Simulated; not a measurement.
An input meant for MoO2(CH3)2 (C₂H₆MoO₂) (charge 0, singlet).

```yaml
crystal:
  periodic: [false, false, false]
  atoms:
    - {symbol: Mo, position_ang: [0.651094, 0.001827, 0.449813]}
    - {symbol: O, position_ang: [0.662264, 0.003693, 2.136711]}
    - {symbol: O, position_ang: [2.232754, 0.004909, -0.136795]}
    - {symbol: C, position_ang: [-0.312465, 1.741679, -0.213266]}
    - {symbol: H, position_ang: [0.154768, 2.659010, 0.179947]}
    - {symbol: H, position_ang: [-1.362811, 1.708610, 0.128828]}
    - {symbol: H, position_ang: [-0.277866, 1.772227, -1.316701]}
    - {symbol: C, position_ang: [-0.303277, -1.743520, -0.211997]}
    - {symbol: H, position_ang: [-0.359424, -1.711099, -1.315271]}
    - {symbol: H, position_ang: [-1.321234, -1.779602, 0.214741]}
    - {symbol: H, position_ang: [0.236188, -2.657734, 0.084001]}
basis:
  gaussian: {orbitals: def2-mTZVPP, fitting: {mean_field: cc-pVTZ-jkfit}}
hamiltonian: {xc: {name: CAM-B3LYP}, dispersion: d4}
output: {forces: true}
```

```sh
$ dft run in.yaml --threads 4 --pin off --events-out ev --progress --plain --max-ram 3916MiB
```

Output, abridged:

```
Functional definition: CAM-B3LYP
Error: [file] the basis set cc-pVTZ-JKFIT has no functions for Mo
```

In the def2 sets Mo takes a core potential; there is no spin–orbit coupling.

Time and hardware: the run behind this (11 atoms in its input) lasted 0.1 s of wall time on 4 threads of Arm Neoverse V2. The host was shared, and the program was a development build.
